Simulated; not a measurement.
`F[CH2][GeH2][GeH3]` + NH₃ → `[NH2][GeH2][CH2]F` + GeH₄  (cleavage of the Ge–Ge bond)

Isolated molecules relaxed with PBE0-D4/def2-TZVP; ΔE leaves out vibrations. CCSD(T)/CBS adds triple-zeta CCSD(T) − MP2 to the extrapolated MP2 energy (def2 sets, frozen cores). This one scheme is used for every species. DFT in def2-TZVPP. B3LYP here is the variant with VWN-RPA as its local correlation; programs differ in this. For Ge outer-core shells are correlated without core-valence functions, which leaves a few kJ/mol of doubt a bond. Scalar relativity is left out up to krypton. Each species was taken in one conformer, which may not be the lowest.

`F[CH2][GeH2][GeH3]`:

Cartesian coordinates in Å:
```
F 0.654 -0.763 2.045
C 1.436 -0.199 1.048
Ge 0.517 -0.349 -0.700
Ge -1.745 0.489 -0.496
H 2.398 -0.719 1.032
H 1.609 0.851 1.301
H 1.323 0.477 -1.722
H 0.520 -1.821 -1.149
H -2.568 -0.407 0.440
H -1.720 1.916 0.075
H -2.425 0.525 -1.874
```

NH₃:

Z-matrix (Å, degrees):
```
N
H 1 1.013
H 1 1.013 2 107.1
H 1 1.013 2 107.1 3 -114.5
```

`[NH2][GeH2][CH2]F`:

```xyz
10

N    -1.054   -1.240    0.826
Ge    0.206   -0.682   -0.390
C     0.613    1.254   -0.270
F    -0.555    1.985   -0.453
H    -1.950   -0.785    0.716
H    -0.768   -1.152    1.791
H    -0.351   -0.985   -1.789
H     1.503   -1.464   -0.109
H     1.022    1.508    0.713
H     1.333    1.561   -1.034
```

GeH₄:

Cartesian coordinates in Å:
```
Ge 0.000 0.000 0.000
H -0.909 0.622 1.068
H 1.105 -0.817 0.681
H 0.633 1.114 -0.844
H -0.830 -0.919 -0.906
```

```
       level  ΔE (kJ/mol)
    B3LYP-D4         33.0
         PBE         38.3
      r2SCAN         32.9
HF/CBS(def2)         14.0
```

Task: What does CCSD(T)/CBS give? (Estimate.)

Result: The calculation gave: +32.2 kJ/mol. The listed levels differ from it by 0.8, 6.1, 0.7, -18.2 kJ/mol.

Largest T1 diagnostic among the species: 0.012.

In def2-TZVPP, CCSD(T) changes the Hartree–Fock value by +14.0 kJ/mol (the triples alone add +0.8 kJ/mol) and MP2 changes it by +13.7 kJ/mol.

CCSD(T)/CBS has its own doubt, a few kJ/mol and more with outer-core shells, so smaller differences from it don't rank the levels.

Wall times of runs on species here (4 to 11 atoms): PBE0-D4/def2-TZVPP single point (4 runs), 0.46 to 6 s each on 2 to 4 threads; B3LYP-D4/def2-TZVPP single point (4 runs), 0.83 to 10 s each on 2 to 4 threads; CCSD(T)/def2-TZVPP single point (4 runs), 1.6 s to 2.4 min each on 2 to 4 threads, plus one NVIDIA H100 GPU for one of the runs; PBE0-D4/def2-TZVP relaxation (4 runs), 2.4 to 24 s each on 2 to 4 threads, plus one NVIDIA H100 GPU for one of the runs; PBE0-D4/def2-TZVP vibrational analysis (3 runs), 7.5 s to 1.9 min each on 2 to 4 threads. They ran on AMD EPYC 7R13 or Arm Neoverse V1 (where recorded). Some hosts and some GPUs were shared with other jobs. The program was a development build.
